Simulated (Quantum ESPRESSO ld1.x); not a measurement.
Input file for ld1.x (Quantum ESPRESSO 7.5):

```
 &input
    atom='Am',
    iswitch=1,
    rel=1,
    lsd=1,
    dft='SLA-VWN',
    config='[Ar] 3d3',
    verbosity='high',
    prefix='ld1',
    max_out_wfc=37,
    file_charge='ld1.rho',
 /
```

Command: `OMP_NUM_THREADS=1 ld1.x < ld1.in > ld1.out`

Standard output:

```
     Program LD1 v.7.5 starts

     --------------------------- All-electron run ----------------------------

     scalar relativistic calculation

     atomic number is 95.00
     dft =SLA-VWN   lsd =1 sic =0 latt =0  beta=0.20 tr2=1.0E-14
     Exchange-correlation= SLA-VWN
                           (   1   2   0   0   0   0   0)
     mesh =2145 r(mesh) =  99.29777 a.u. xmin = -8.00 dx = 0.00800
     1 Ry =  13.60569312 eV, c = 137.03599908

     n l     nl                  e(Ry)          e(Ha)          e(eV)
     1 0     1S 1( 1.00)   -9677.954210482   -4838.977105241-131675.2750462
     2 0     2S 1( 1.00)   -2185.685339008   -1092.842669504 -29737.7639860
     2 1     2P 1( 3.00)   -1873.006643111    -936.503321556 -25483.5536035
     3 0     3S 1( 1.00)    -838.841268408    -419.420634204 -11413.0168769
     3 1     3P 1( 3.00)    -750.108577698    -375.054288849 -10205.7471171
     3 2     3D 1( 3.00)    -688.069932798    -344.034966399  -9361.6683528
     1 0     1S 2( 1.00)   -9677.905689470   -4838.952844735-131674.6148842
     2 0     2S 2( 1.00)   -2184.174715360   -1092.087357680 -29717.2109042
     2 1     2P 2( 3.00)   -1871.672220864    -935.836110432 -25465.3978639
     3 0     3S 2( 1.00)    -836.933013045    -418.466506522 -11387.0537400
     3 1     3P 2( 3.00)    -748.270736208    -374.135368104 -10180.7420098
     3 2     3D 2( 0.00)    -685.798620229    -342.899310114  -9330.7655710

     final scf error:  1.5E-16 reached in  20 iterations

     Etot =  -48035.373905 Ry,  -24017.686952 Ha, -653554.556399 eV
     Total magnetization:    3.00 Bohr mag.

     Ekin =   59529.802891 Ry,   29764.901445 Ha,  809944.229801 eV
     Encl = -112061.595964 Ry,  -56030.797982 Ha,-1524675.685562 eV
     Eh   =    5010.209728 Ry,    2505.104864 Ha,   68167.376047 eV
     Exc  =    -513.790560 Ry,    -256.895280 Ha,   -6990.476685 eV

     normalization and overlap integrals

     s(1S/1S) =  1.000000  <r> =   0.0130  <r2> =    0.0002  r(max) =   0.0076
     s(1S/2S) = -0.059066
     s(1S/3S) = -0.026919
     s(2S/2S) =  1.000000  <r> =   0.0543  <r2> =    0.0035  r(max) =   0.0459
     s(2S/3S) = -0.017913
     s(2P/2P) =  1.000000  <r> =   0.0510  <r2> =    0.0032  r(max) =   0.0394
     s(2P/3P) = -0.013462
     s(3S/3S) =  1.000000  <r> =   0.1347  <r2> =    0.0208  r(max) =   0.1267
     s(3P/3P) =  1.000000  <r> =   0.1375  <r2> =    0.0219  r(max) =   0.1288
     s(3D/3D) =  1.000000  <r> =   0.1233  <r2> =    0.0176  r(max) =   0.1037
     s(1S/1S) =  1.000000  <r> =   0.0130  <r2> =    0.0002  r(max) =   0.0076
     s(1S/2S) = -0.059095
     s(1S/3S) = -0.026876
     s(2S/2S) =  1.000000  <r> =   0.0542  <r2> =    0.0035  r(max) =   0.0459
     s(2S/3S) = -0.017899
     s(2P/2P) =  1.000000  <r> =   0.0509  <r2> =    0.0032  r(max) =   0.0394
     s(2P/3P) = -0.013448
     s(3S/3S) =  1.000000  <r> =   0.1348  <r2> =    0.0208  r(max) =   0.1267
     s(3P/3P) =  1.000000  <r> =   0.1376  <r2> =    0.0219  r(max) =   0.1288
     s(3D/3D) =  1.000000  <r> =   0.1234  <r2> =    0.0176  r(max) =   0.1037

     ------------------------ End of All-electron run ------------------------
```

Run on one thread of a shared host, so times are rough (Intel(R) Xeon(R) Processor @ 2.60GHz): 0.72 s of CPU time, 0.76 s wall, 20 iterations on 2145 mesh points.
